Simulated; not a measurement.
`OBC[SiH3]` + `[NH2][GaH2]` → `OB[NH][GaH2]` + `C[SiH3]`  (ligand exchange at a B–C bond)

Program: an electronic-structure code. Geometries: PBE0-D4/def2-TZVP. ΔE: electronic, gas phase. CBS: MP2 limit from def2 TZ/QZ plus the TZ coupled-cluster correction, frozen cores. This one scheme is used for every species. DFT in def2-TZVPP. B3LYP here is the variant with VWN-RPA as its local correlation; programs differ in this. For Ga outer-core shells are correlated without core-valence functions, which leaves a few kJ/mol of doubt a bond. Scalar relativity is left out up to krypton. One conformer a species, not always the lowest. Close contacts that the SMILES don't draw, and that count in the energies: Ga···O 2.21 Å in `OB[NH][GaH2]`.

(1) Is it downhill or uphill in electronic energy at CCSD(T)/CBS, and by how much? (Estimate.)

(2) What do these levels give: PBE0-D4, CAM-B3LYP-D4, B2PLYP, PBE, BLYP, B3LYP, BHLYP, LC-ωPBE, CCSD(T)/def2-SVP, CCSD/def2-TZVPP, MP2/def2-QZVPP, CCSD/CBS(def2)? (Estimate.)

Largest T1 diagnostic among the species: 0.014.

Results:

(1) The program gave: Downhill: ΔE = -0.86 eV.

(2) Computed: PBE0-D4 -0.84, CAM-B3LYP-D4 -0.88, B2PLYP -0.87, PBE -0.77, BLYP -0.76, B3LYP -0.83, BHLYP -0.90, LC-ωPBE -0.86, CCSD(T)/def2-SVP -0.97, CCSD/def2-TZVPP -0.91, MP2/def2-QZVPP -0.88, CCSD/CBS(def2) -0.86 eV.

At CCSD(T), def2-SVP lies −0.11 eV from the extrapolated value and def2-TZVPP −0.05 eV. Leaving LDA and LC-ωPBE aside and taking each functional with its dispersion term where it has one, the values, not all of them listed here, spread over 0.15 eV, from BHLYP-D4 to revPBE-D4. LDA lies −0.12 eV from PBE without D4.

Wall times of runs on species here (6 to 11 atoms): revPBE-D4/def2-TZVPP single point (4 runs), 0.35 to 2.9 s each; PBE0-D4/def2-TZVPP single point (4 runs), 0.45 to 4 s each; PBE0-D4/def2-TZVP relaxation (4 runs), 2.3 s to 2.3 min each; PBE0-D4/def2-TZVP vibrational analysis (4 runs), 11 s to 3.4 min each. They ran on 2 to 4 threads of various AMD EPYC, Arm Neoverse and Intel Xeon processors. The hosts were shared, and the program was a development build.
